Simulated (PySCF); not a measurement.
A PySCF script (with the pyscf-properties extension) for the NMR shieldings of `[CH3][GeH2][CH]1CC1`, C$_{4}$H$_{10}$Ge, on a GFN2-xTB geometry:

```python
import basis_set_exchange as bse
import numpy as np
from pyscf import gto, dft
from pyscf.prop import nmr

atoms = """
C     2.433141    0.190301    0.169248
Ge    0.787891   -0.672547    0.821133
C    -0.716477   -0.345308   -0.388382
C    -1.423152    0.978199   -0.323815
C    -2.117053   -0.255402    0.142845
H     2.276043    1.258376    0.041057
H     2.726542   -0.225411   -0.791349
H     3.254329    0.048018    0.866089
H     0.421817   -0.135739    2.179846
H     1.014082   -2.151879    0.999898
H    -0.617152   -0.774691   -1.378851
H    -1.750865    1.437833   -1.244759
H    -1.103751    1.689093    0.425948
H    -2.922004   -0.651760   -0.458822
H    -2.267805   -0.381095    1.205761
"""
names = dict.fromkeys(["C", "Ge", "H"], "pcSseg-1")
basis = {el: gto.basis.parse(bse.get_basis(n, elements=[el], fmt="nwchem")) for el, n in names.items()}
mol = gto.M(atom=atoms, basis=basis, charge=0, verbose=0)
mf = dft.RKS(mol, xc="PBE0")
mf.grids.level = 2
mf.grids.alignment = dft.numint.BLKSIZE   # the property module wants whole blocks of grid points
mf.conv_tol = 1e-9
mf.kernel()

calc = nmr.RKS(mf)   # GIAO
C = mf.mo_coeff
Co = C[:, mf.mo_occ > 0]
resp = mf.gen_response(singlet=True, hermi=2)
def vind(x):   # induced exchange potential for any number of trial vectors
    d = np.einsum("pi,xij,qj->xpq", C, 2 * x.reshape(-1, C.shape[1], Co.shape[1]), Co, optimize=True)
    return np.einsum("xpq,pi,qj->xij", resp(d - d.transpose(0, 2, 1)), C, Co, optimize=True).ravel()
mo1, _ = nmr.rhf.solve_mo1(calc, with_cphf=vind)
sigma = calc.kernel(mo1)
for i, s in enumerate(sigma):   # ppm
    print("%2d %-2s %9.2f" % (i, mol.atom_pure_symbol(i), np.trace(s) / 3))
```

**Question.** Give the expected output.

**Answer.** 
```
 0 C     193.35
 1 Ge   1435.97
 2 C     189.37
 3 C     183.49
 4 C     182.81
 5 H      31.28
 6 H      31.38
 7 H      31.51
 8 H      28.53
 9 H      27.48
10 H      31.82
11 H      31.06
12 H      31.55
13 H      31.02
14 H      31.47
```

These numbers come from an equivalent density-fitted implementation of the same equations, which agrees with the script to about 0.01 ppm for H and up to a few tenths of a ppm for heavy atoms, so last digits may differ.

Relativistic effects, spin–orbit coupling among them, are left out; they matter for Ge and for the light atoms bonded to it.

Size and cost of the density-fitted run: 159 basis functions, 14 s wall time on 1 thread of an Arm Neoverse V2, shared host; peak memory 0.83 GiB.
